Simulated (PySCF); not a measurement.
Start geometry of `N#C/C=[N]\[GeH2][PH2]` from a GFN2-xTB structure with every atom displaced at random (by about 0.01 Å) (Å):
```
atom  x, y, z in Å
N1     1.108   -2.433   -0.183
C2     1.510   -1.348   -0.192
C3     1.927    0.014   -0.216
N4     1.213    1.005   -0.077
Ge5   -0.641    1.082    0.198
P6    -1.739   -0.904    0.608
H7     3.028    0.170   -0.361
H8    -0.635    2.022    1.394
H9    -1.033    1.949   -0.958
H10   -1.713   -1.277   -0.720
H11   -2.987   -0.305    0.492
```

**Question.** What comes out of this run: PBE0-D3(BJ)/def2-SVP geometry optimisation, gas phase in PySCF?

**Answer.** 
```
atom  x, y, z in Å
N1     0.8767   -2.7201   -0.7377
C2     1.3342   -1.7298   -0.3456
C3     1.9168   -0.4743    0.1075
N4     1.2892    0.5987    0.3287
Ge5   -0.5569    0.8786    0.1446
P6    -1.8383   -1.0095    0.6083
H7     3.0140   -0.5175    0.2376
H8    -0.8713    1.9516    1.1968
H9    -0.7169    1.4527   -1.2749
H10   -1.9402   -1.4221   -0.7526
H11   -3.0299   -0.2176    0.5595
```

The energy falls by 5.0 kcal/mol over 15 energy and gradient evaluations, the largest force component goes from 0.0526 to 4.1e-04 Eh/bohr, and the atoms move by 0.327 Å rms after alignment. The bond that changes most is P6–H10 (three-coordinate phosphorus to P–H hydrogen), which lengthens by 0.047 Å. Bonds longer at the end by more than 0.005 Å: 7 of 10; shorter: 1. Among the angles that change most is H8–Ge5–H9, from 104.5° to 110.5°. Among the dihedrals that turn most is C3–N4–Ge5–H9, from -124° to -94°. Rotational constants go from 2409, 1684, 1012 to 2377, 1617, 1019 MHz. The orientation of the end geometry is arbitrary; only internal coordinates are fixed.

The run used 131 basis functions and 118 SCF cycles in all. The run took 2.5 min wall on one thread of an Arm Neoverse V1, on a shared host, and the process peaked at 0.55 GiB of memory.

No PBE0-D3(BJ)/def2-SVP frequencies stand behind this structure, so it isn't proved a minimum. One conformer, not necessarily the lowest.
